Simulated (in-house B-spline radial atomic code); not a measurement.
Whole-atom quantities along the 98-electron series, configuration [Rn] 5f12. Computed with a radial B-spline atomic code at the basis-set limit: non-relativistic Hartree-Fock, average of the configuration, point nuclei.

For ions that NIST doesn't list, the configuration is carried over from the isoelectronic series.

This level leaves out relativity, spin-orbit splitting included, which matters for heavy ions.

```csv
ion,Z,E/Z² (Eh),Σ<r²> (bohr²),n(0)/Z³ (bohr⁻³),Lamb diamagnetic shielding (ppm),repulsion over attraction
Fm2+,100,-3.1282,54.549,0.7237,13173.5,0.15698
Md3+,101,-3.1398,49.91,0.72395,13344.6,0.15636
No4+,102,-3.1513,46.088,0.72419,13515.3,0.1557
Lr5+,103,?,?,?,?,?
Rf6+,104,-3.1738,40.065,0.72468,13855.7,0.15429
Db7+,105,?,?,?,?,?
Sg8+,106,-3.1958,35.463,0.72515,14195.1,0.1528
Bh9+,107,-3.2066,33.532,0.72539,14364.5,0.15203
Hs10+,108,-3.2173,31.792,0.72562,14533.8,0.15126
Mt11+,109,-3.2279,30.214,0.72584,14702.9,0.15047
Ds12+,110,?,?,?,?,?
Rg13+,111,-3.2486,27.458,0.72629,15040.7,0.14889
```

(1) Fill in the row of Lr5+.

(2) Fill in the row of Db7+.

(3) Fill in the row of Ds12+.

(4) With what power of Z does the column «Σ<r²> (bohr²)» change over this range?

Answers

(1) E/Z² (Eh): -3.1626; Σ<r²> (bohr²): 42.854; n(0)/Z³ (bohr⁻³): 0.72444; Lamb diamagnetic shielding (ppm): 13685.6; repulsion over attraction: 0.155.

(2) E/Z² (Eh): -3.1849; Σ<r²> (bohr²): 37.624; n(0)/Z³ (bohr⁻³): 0.72492; Lamb diamagnetic shielding (ppm): 14025.5; repulsion over attraction: 0.15355.

(3) E/Z² (Eh): -3.2383; Σ<r²> (bohr²): 28.776; n(0)/Z³ (bohr⁻³): 0.72607; Lamb diamagnetic shielding (ppm): 14871.9; repulsion over attraction: 0.14968.

(4) A fit of the logarithm of its size against log Z from Z = 100 to 111 has slope -6.48. Unscreened non-relativistic hydrogenic orbitals would give -2.

Run times: 12 timed runs behind this took 0.09 to 0.16 s of wall time each (median 0.11 s), on one thread (processor not recorded).
